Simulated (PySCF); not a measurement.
Compounds:
1. SMILES [SiH3]N([SiH3])C([SiH3])([SiH3])[SiH3], CH₁₅NSi₅
2. `FC(F)(F)C(F)(F)Cl`, C₂ClF₅
3. `CC1=C(c2ccccc2)P1C`, C₁₀H₁₁P
4. SMILES NP1(=N[SiH3])CCOCC1, C₄H₁₃N₂OPSi
5. SMILES CO[Si](C)(C)OC, C₄H₁₂O₂Si
6. SMILES C=[P@]1(C)C=C1c1ccccc1, C₁₀H₁₁P
7. `CCn1cpc(Cl)c1`, C₅H₇ClNP
8. SMILES C(#CC)C#P, C₄H₃P

[PySCF 2.14: σ from GIAO-PBE0/pcSseg-1; structure optimised with GFN2-xTB; in vacuum; non-relativistic Hamiltonian; single conformer; averaged over atoms made equivalent by symmetry, fast rotation or ring inversion]

References, each an isolated molecule treated in the same way: 1H (σ = 31.72 ppm), 13C (σ = 186.93 ppm) vs TMS. Shifts are as computed. Against solution values, carbons near 30 ppm lie about +3 ppm off and those near 130 ppm about +5 ppm; carbons on Cl a further +6 ppm. Of 1211 compounds with measured shifts, 218 miss one by over three times the rms of a fit or turn the order of signals round; such compounds aren't used in these exercises. Carbons bonded to Cl come out too deshielded. OH and NH positions are gas-phase values without hydrogen bonding to other molecules.

(1) Which show a 13C signal between 60 and 100 ppm?

(2) Which show a 1H signal above 9 ppm from a carbon-bound hydrogen?

(3) Which show a 1H signal between 6.5 and 9 ppm from a carbon-bound hydrogen?

(4) Which give exactly 4 13C signals?

Answers

(1) 4 (70.2: sp3 CH2 bonded to O); 8 (83.2, 71.8: alkyne carbon).

(2) 6 (10.04: hydrogen on an alkene CH).

(3) 3 (8.01, 7.76, 7.60: hydrogen on an aromatic CH); 6 (8.16, 7.77, 7.67: hydrogen on an aromatic CH); 7 (7.74, 7.27: hydrogen on an aromatic CH next to a ring nitrogen).

(4) 8 (δ 156.8, 83.2, 71.8, 5.6).

Cost: 8 timed runs behind this (PBE0/pcSseg-1 NMR shielding; inputs of 8 to 22 atoms) needed 6 s to 3 min of wall time each (median 42 s), on one thread of various Arm Neoverse and Intel Xeon processors (where recorded). Some hosts were shared with other jobs.
